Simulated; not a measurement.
Values are calculated unless marked as measured or tabulated.
Kinetic energies: the exact non-interacting value of the Kohn-Sham orbitals and orbital-free approximations, in hartree. Species: Be2+ [He]; Mn [Ar] 3d5 4s2; In3+ [Kr] 4d10; Kr29+ [He] 2s2 2p3; B3+ [He]. Level of theory: non-relativistic Kohn-Sham, PBE, spin-polarised, spherical densities, point nucleus (a radial shooting solver on a logarithmic mesh with Libxc functionals). Every spin shell is full or empty, so the densities are truly spherical. Functionals are evaluated on that one density, not self-consistently.

| functional | Be2+ | Mn | In3+ | Kr29+ | B3+ |
|---|---|---|---|---|---|
| exact | 13.5758 | 1149.84 | 5737.96 | 1953.84 | 21.9369 |
| Thomas-Fermi | 12.295 | 1073.7 | 5432.8 | 1797.7 | 19.930 |
| von Weizsacker | 13.576 | 606.22 | 2401.4 | 1331.7 | 21.937 |
| TF + vW | 25.871 | 1679.9 | 7834.2 | 3129.4 | 41.867 |
| TF + vW/5 | 15.011 | 1194.9 | 5913.1 | 2064.0 | 24.317 |
| LC94 | 13.747 | 1149.7 | 5742.4 | 1953.6 | 22.271 |
| Pearson | 13.133 | 1134.5 | 5685.2 | 1904.3 | 21.277 |
| LKT | 21.874 | 1442.3 | 6848.9 | 2668.2 | 35.429 |
| PG1 | 20.859 | 1383.0 | 6611.4 | 2552.0 | 33.797 |
| DePristo-Kress | 13.803 | 1148.8 | 5733.2 | 1944.9 | 22.376 |
| Ernzerhof | 14.296 | 1146.1 | 5715.9 | 1970.0 | 23.179 |

Cost: 5 timed runs behind this needed 0.1 to 0.25 s of wall time each (median 0.12 s), on one thread (processor not recorded).
